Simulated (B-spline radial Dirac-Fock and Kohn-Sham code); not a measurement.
## Kohn-Sham estimates against Dirac-Fock for the levels of Ra⁵⁴⁺

System: Ra⁵⁴⁺ in the configuration [Ar] 3d10 4s2 4p4.

The density-functional columns are spherical, spin-unpolarised Dirac-Kohn-Sham results without Breit or QED terms: −ε is minus the orbital energy of the initial state and ΔSCF the difference of two total energies. The reference in the last column comes from relaxed Dirac-Fock hole states (ΔSCF) with Breit and QED corrections and a finite nucleus. All numbers are from a radial finite-basis atomic code, in eV; a selection of levels is shown. For the 1s level of heavy atoms much of the gap between ΔSCF and the reference is the Breit and QED part, -632.0 eV here; for other levels the error of the functional can be larger.

| level | LDA −ε | LDA ΔSCF | Dirac-Fock |
| --- | --- | --- | --- |
| K (1s) | 106840.0 | 107596.2 | 106971.6 |
| L1 (2s) | 22054.4 | 22228.4 | 22267.5 |
| L2 (2p1/2) | 21375.6 | 21592.0 | 21521.7 |
| M1 (3s) | 7582.0 | 7654.2 | 7712.2 |
| M2 (3p1/2) | 7279.8 | 7356.4 | 7384.6 |
| M4 (3d3/2) | 6073.9 | 6153.9 | 6148.8 |
| M5 (3d5/2) | 5920.6 | 5998.2 | 5998.3 |
| N1 (4s) | 3648.5 | 3685.8 | 3685.4 |
| N2,3 (4p) | 3350.5 | 3386.6 | 3378.2 |

Values without a named source are computed, but for edge energies of neutral atoms, which are taken from tables.
